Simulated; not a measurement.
Consider the cleavage of the B–B bond: `FBBF` + `OC(F)(F)F` → `FBOC(F)(F)F` + `BF`.

Isolated molecules relaxed with PBE0-D4/def2-TZVP; ΔE leaves out vibrations. CBS: MP2 limit from def2 TZ/QZ plus the TZ coupled-cluster correction, frozen cores. This one scheme is used for every species. Functionals use def2-TZVPP. B3LYP here is the variant with VWN-RPA as its local correlation; programs differ in this. Each species was taken in one conformer, which may not be the lowest.

```
             level  ΔE (kcal/mol)  difference from CCSD(T)/CBS
            B97M-V          -40.5                         -0.2
           PBE0-D4          -38.5                          1.8
          BHLYP-D4          -41.8                         -1.5
           ωB97X-V          -39.4                          0.9
            B2PLYP          -40.8                         -0.5
             B3LYP          -39.6                          0.7
             BHLYP          -41.3                         -1.0
SCS-MP2/def2-TZVPP          -41.7                         -1.4
    MP2/def2-QZVPP          -41.9                         -1.6
SCS-MP2/def2-QZVPP          -41.5                         -1.2
       CCSD(T)/CBS          -40.3                            0
```

**Question.** What do rigid-rotor, harmonic-oscillator terms from PBE0-D4/def2-TZVP frequencies (298.15 K, 1 bar) make of the CCSD(T)/CBS value? (Estimate.)

**Answer.** Computed: ΔZPE = -0.5 kcal/mol, ΔH = -40.8 kcal/mol, ΔS = -15 J/(mol·K), ΔG = -39.7 kcal/mol.

Largest T1 diagnostic among the species: 0.014.

At CCSD(T), def2-SVP lies −3.1 kcal/mol from the extrapolated value and def2-TZVPP −0.5 kcal/mol. From BLYP to BHLYP (50 % exact exchange), in def2-TZVPP and without D4, ΔE moves by −2.8 kcal/mol. Leaving LDA and LC-ωPBE aside and taking each functional with its dispersion term where it has one, the values, not all of them listed here, spread over 4.7 kcal/mol, from BHLYP-D4 to revPBE-D4. LDA lies −2.7 kcal/mol from PBE without D4.

CCSD(T)/CBS has its own doubt, a few kJ/mol and more with outer-core shells, so smaller differences from it don't rank the levels.

Wall times of runs on species here (4 to 8 atoms): revPBE-D4/def2-TZVPP single point (4 runs), 0.3 to 1.3 s each; PBE-D4/def2-TZVPP single point (4 runs), 0.4 to 1.4 s each; CCSD(T)/def2-SVP single point (4 runs), 0.2 to 5.5 s each; B97M-V/def2-TZVPP single point (4 runs), 1.1 to 4.8 s each; PBE0-D4/def2-TZVP relaxation (4 runs), 1.9 to 28 s each; PBE0-D4/def2-TZVP vibrational analysis (4 runs), 2.1 to 83 s each. They ran on 2 to 4 threads of Arm Neoverse V2 or Intel Xeon Platinum 8488C (where recorded). Some hosts were shared with other jobs. The program was a development build.
